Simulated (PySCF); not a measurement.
**Static response to an electric field**

Species: C3H6O2Si.
Atom-mapped SMILES: `[CH2:1]=[CH:2][SiH2:3][C:4](=[O:5])[OH:6]` (hydrogens: H7, H8 on C1; H9 on C2; H10, H11 on Si3; H12 on O6)

Structure used (PBE0-D3(BJ)/def2-SVP), in Å, numbered top down from 1:
```
atom  x, y, z in Å
C1     2.401   -0.084   -0.777
C2     1.421   -0.484    0.041
Si3    0.042    0.630    0.605
C4    -1.623   -0.278    0.247
O5    -1.704   -1.459    0.026
O6    -2.699    0.520    0.300
H7     2.450    0.940   -1.166
H8     3.200   -0.760   -1.099
H9     1.415   -1.525    0.388
H10    0.090    1.938   -0.111
H11    0.063    0.868    2.081
H12   -3.475   -0.044    0.133
```

Level: CAM-B3LYP/def2-SVPD (PySCF), static field, nuclei fixed, core orbitals frozen in the response. The polarisability tensor in these axes (au):

```
x   86.35  0.78 -9.55
y    0.78 68.20  1.54
z   -9.55  1.54 60.38
```

Problem. Diagonalise the tensor; give its mean and Δα, where Δα² is half the sum of the squared differences of the eigenvalues.

Solution. Principal values 56.98, 68.46 and 89.49 au; mean 71.65 au = 10.62 Å³ = 11.81 × 10⁻⁴⁰ C²·m²/J; Δα = 28.56 au (40 % of the mean).

Problem. What is the dipole moment, and where does it point?

Solution. (0.54, 1.09, -0.08) D, 1.22 D in size, pointing from the negative to the positive side. Measured along this direction, the outermost atoms are O5 at the negative end and H7 at the positive end.

Problem. In a dilute gas of rigid molecules at 400 K, how does the orientational term μ²/3kT compare with the electronic polarisability?

Solution. In Gaussian units μ²/3kT = 9.00 Å³ against 10.62 Å³, a ratio of 0.85; the Debye molar polarisation (4π/3)N_A(α + μ²/3kT) is 49.5 cm³/mol, leaving out the vibrational part.

Problem. Refractivity n − 1 of an ideal gas of it at 350 K and 1 atm, from the electronic α?

Solution. N = p/kT = 2.0968 × 10¹⁹ cm⁻³, so n − 1 = 2π × N × 10.62 × 10⁻²⁴ cm³ = 1399 × 10⁻⁶ at long wavelengths, for an ideal gas.

Problem. What depolarisation ratio follows for Rayleigh scattering of linearly polarised light, taking the static tensor?

Solution. ρ = 3Δα²/(45ᾱ² + 4Δα²) = 2446.4/(230990 + 3261.8) = 0.0104.

Problem. Sum over states: ᾱ = Σ f/ω², ω in Eh. What share falls to these 6 lowest TDDFT singlets (eV, f)? 5.12, 0.0031; 6.82, 0.0262; 7.01, 0.2776; 7.17, 0.0050; 7.34, 0.0964; 7.43, 0.1177.

Solution. They add up to 7.65 au, 10.7 % of the 71.65 au; the largest single term is 4.18 au, from the state at 7.01 eV. Terms in order: 0.09, 0.42, 4.18, 0.07, 1.32, 1.58 au. Higher excitations give the rest. The strengths listed sum to 0.526.

Isolated species at its PBE0-D3(BJ)/def2-SVP geometry (one conformer only).

Time and hardware: the TDDFT CAM-B3LYP/def2-SVPD run behind this (12 atoms in its input) needed 22 s on one thread (processor not recorded).
